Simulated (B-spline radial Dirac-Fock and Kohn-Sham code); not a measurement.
The computed values come from an atomic code on a B-spline grid: multi-electron Dirac-Fock with separately optimised hole states, Breit and Lamb-shift corrections added in first order. Free neutral atoms.

Problem. Order these X-ray lines by photon energy, lowest first.
A. Cd Kβ2''
B. Am Lη
C. Md Lα2
D. Es Lβ6
E. Ra Lγ4
F. Es Lη

Solution. C (16463.9 eV), B (16810.4 eV), D (18494.1 eV), F (18875.8 eV), E (19078.5 eV), A (26633.9 eV).
